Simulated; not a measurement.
Compare A (`C[C@H]1O[C@@H]1Br`) with its isomer B (`CC1(Br)CO1`).

Computed with an electronic-structure code on PBE0-D4/def2-TZVP structures; ΔE is electronic, products minus reactants. CBS: MP2 limit from def2 TZ/QZ plus the TZ coupled-cluster correction, frozen cores. DFT in def2-TZVPP. B3LYP here is the variant with VWN-RPA as its local correlation; programs differ in this. For Br outer-core shells are correlated without core-valence functions, which leaves a few kJ/mol of doubt a bond. Scalar relativity is left out up to krypton.

**Question.** Which isomer does CCSD(T)/CBS put lower? Give the gap. (Estimate.)

**Answer.** The program gave: B, by 0.8 kcal/mol.

**Question.** Give E(B) − E(A) in kcal/mol with B3LYP-D4, PBE0-D4, CCSD/def2-TZVPP, B3LYP, LDA (SPW92), r2SCAN-D4, CCSD(T)/def2-TZVPP. (Estimate.)

**Answer.** The program gave: B3LYP-D4 -0.2, PBE0-D4 -0.1, CCSD/def2-TZVPP -0.4, B3LYP 0.4, LDA (SPW92) -0.3, r2SCAN-D4 -0.4, CCSD(T)/def2-TZVPP -0.6. The order is the other way round with B3LYP.

**Question.** Does the order hold for the free energy at 298.15 K (harmonic terms from PBE0-D4)? (Estimate.)

**Answer.** Computed: Yes: G(B) − G(A) = -0.6 kcal/mol.

Largest T1 diagnostic: 0.010.

In def2-TZVPP, CCSD(T) changes the Hartree–Fock value by −1.0 kcal/mol (the triples alone add −0.2 kcal/mol) and MP2 changes it by −1.4 kcal/mol. Leaving LDA and LC-ωPBE aside and taking each functional with its dispersion term where it has one, the values, not all of them listed here, spread over 0.4 kcal/mol, from ωB97M-V to PBE-D4.

Wall-clock times of runs on species here (10 atoms): PBE-D4/def2-TZVPP single point (2 runs), 1.1 to 2.1 s each; r2SCAN-D4/def2-TZVPP single point (2 runs), 1.9 to 3.8 s each; wB97M-V/def2-TZVPP single point (2 runs), 4.3 to 9 s each; CCSD(T)/def2-TZVPP single point (2 runs), 63 s to 2.6 min each. They ran on 4 threads of AMD EPYC 7B13 or AMD EPYC 9R45. The hosts were shared, so the times are rough. The program was a development build.
